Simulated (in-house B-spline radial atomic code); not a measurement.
How numerical settings move a run on Fm, [Rn] 5f12 7s2. Computed with a B-spline radial code for spherical atoms: Dirac-Kohn-Sham LDA VWN5, spherical fractional occupations, Fermi nucleus of rms radius 5.88517 fm.

Command:
```bash
python run_scf.py task.json out
```
Settings of the sound reference run:
```
Z                100
electrons        100
configuration    [Rn] 5f12 7s2
hamiltonian      dirac
method           lda,vwn
spin_polarised   False
nucleus          fermi
rms_radius       5.885172
mass_number      257
atomic_mass      257.0951
speed_of_light   137.036
knot_spacing     0.22
spline_order     8
gauss_points     12
box_radius       50
max_iterations   70
damping          0.5
damped_steps     3
diis_vectors     10
tolerance        1e-08
start            Thomas-Fermi
```

Cost of the run: 2.6 s on 1 thread of Intel(R) Xeon(R) Platinum 8488C, on a shared host.

It converges in 13 iterations to -34864.330710 hartree, with 5f7/2 at -4.1814 eV. The other runs change the listed settings, some to values that make no sense; their results aren't properties of the atom or ion. Radii are in bohr (the nuclear one in fm), a minus after a letter asks for a j subshell, and «unchanged» means within 1e-8 hartree. The run stops when the residual is below 10 × tolerance × max(1, Z/10), or a noise floor if that is larger, and the energy moves by less than 1e-8 × √|E| hartree; so very loose and very tight tolerances often act alike.

| changed settings | outcome |
| --- | --- |
| knot_spacing = 2 | converged in 9 iterations, energy +1.02e+04 hartree from the reference, 5f7/2 level -2.9e+02 eV (the program warns: 5f7/2 reaches the box edge; 2s1/2 reaches the box edge) |
| spline_order = 7, box_radius = 5, max_iterations = 60, damping = 0.2, start = bare nucleus | converged in 13 iterations, energy +2.40e-01 hartree from the reference, 5f7/2 level +3.5e+00 eV (the program warns: 5f7/2 reaches the box edge; 7s1/2 has a positive eigenvalue: unbound, held by the box) |
| gauss_points = 5 | converged in 13 iterations, energy -6.62e-06 hartree from the reference |
| spline_order = 6 | converged in 13 iterations, energy +5.36e-05 hartree from the reference, 5f7/2 level -7.7e-06 eV |
| electrons = 101, configuration = [Rn] 5f12 7s2 2f1, max_iterations = 60 | stopped with error: there is no 2f shell |
| knot_spacing = 0.4 | converged in 13 iterations, energy +4.86e-02 hartree from the reference, 5f7/2 level -2.3e-03 eV |
| electrons = 103, configuration = [Rn] 5f12 7s2 8s3, max_iterations = 75 | stopped with error: shell 8s holds at most 2 electrons |
| spline_order = 10 | converged in 13 iterations, energy +3.54e-06 hartree from the reference, 5f7/2 level +1.4e-06 eV |
| box_radius = 15, first_knot = 1e-06, max_iterations = 50, damped_steps = 8, tolerance = 0.001 | converged in 13 iterations, energy +1.09e-05 hartree from the reference, 5f7/2 level +1.4e-03 eV (the program warns: 7s1/2 reaches the box edge) |
| spline_order = 5 | converged in 13 iterations, energy +1.31e-03 hartree from the reference, 5f7/2 level -1.3e-04 eV |
| knot_spacing = 0.55 | converged in 11 iterations, energy +7.83e+00 hartree from the reference, 5f7/2 level -2.8e-01 eV |
| spline_order = 4 | converged in 13 iterations, energy +3.52e-02 hartree from the reference, 5f7/2 level -2.9e-03 eV |
| method = hf, speed_of_light = 110.0262 | converged in 15 iterations to -38579.3002 hartree, a different physical problem |
| gauss_points = 4 | converged in 13 iterations, energy +1.39e-04 hartree from the reference, 5f7/2 level -2.1e-06 eV |
| gauss_points = 6 | converged in 13 iterations, energy +2.92e-07 hartree from the reference |
| knot_spacing = 0.75 | converged in 10 iterations, energy +7.21e+01 hartree from the reference, 5f7/2 level -2.4e+00 eV |
| knot_spacing = 0.1 | converged in 12 iterations, energy -4.41e-07 hartree from the reference, 5f7/2 level -3.0e-04 eV |
| knot_spacing = 0.15 | converged in 13 iterations, energy -1.24e-06 hartree from the reference, 5f7/2 level +3.2e-07 eV |

Problem. What happens with gauss_points = 3?

Solution. Converged in 13 iterations, energy +5.28e-02 hartree from the reference, 5f7/2 level -4.7e-05 eV.

Problem. What happens with knot_spacing = 0.1, gauss_points = 16, box_radius = 200, max_iterations = 60, tolerance = 1e-10?

Solution. Converged in 13 iterations, energy -4.40e-07 hartree from the reference, 5f7/2 level +3.1e-07 eV.

Problem. What happens with gauss_points = 3, first_knot = 1e-05, max_iterations = 8, tolerance = 1e-06?

Solution. Not converged after 8 iterations, last residual 1.4e-02, last energy +3.26e-02 hartree from the reference.

Problem. What happens with knot_spacing = 1.4?

Solution. Converged in 9 iterations, energy +1.89e+03 hartree from the reference, 5f7/2 level -1.5e+02 eV (the program warns: 5f7/2 reaches the box edge; 4p1/2 reaches the box edge).
